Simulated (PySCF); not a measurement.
2-fluorobut-1-ene (C4H7F), SMILES C(CC)(=C)F. Heavy atoms are numbered as in [CH2:1]=[C:2]([F:3])[CH2:4][CH3:5]. Hydrogens are named by the atom that carries them.

The structure is a stationary point at TPSSh-D3(BJ)/def2-SVP. The values are those of a single conformer.

The numbers are results of HF/def2-TZVP (PySCF), not measurements.

ESP charges are fitted to the potential on shells at 1.4 to 2.0 van der Waals radii. Atomic charges (e), one atom of each kind:

| atom | meta-Löwdin | Mulliken | IAO | ESP fit | Löwdin |
|---|---|---|---|---|---|
| C1 (CH2) | -0.32 | -0.33 | -0.37 | -0.77 | -0.21 |
| C2 | 0.36 | 0.24 | 0.36 | 0.35 | -0.27 |
| F3 | -0.34 | -0.29 | -0.34 | -0.22 | 0.12 |
| C4 (CH2) | -0.16 | -0.11 | -0.23 | 0.02 | -0.24 |
| C5 (CH3) | -0.27 | -0.32 | -0.36 | -0.19 | -0.28 |
| H on C1 | 0.12 | 0.14 | 0.15 | 0.29 | 0.13 |
| H on C4 | 0.10 | 0.10 | 0.13 | 0.04 | 0.14 |
| H on C5 | 0.10 | 0.12 | 0.13 | 0.07 | 0.12 |

Problem. Give the Mayer and Wiberg (Löwdin basis) orders of the bonds. (An estimate is asked for; the answer gives what the named calculation found.)

Solution. 
```json
[
 {"bond": "C1–C2", "Mayer": "1.95", "Wiberg": "2.11"},
 {"bond": "C2–F3", "Mayer": "0.92", "Wiberg": "1.62"},
 {"bond": "C2–C4", "Mayer": "0.99", "Wiberg": "1.19"},
 {"bond": "C4–C5", "Mayer": "0.97", "Wiberg": "1.26"}
]
```
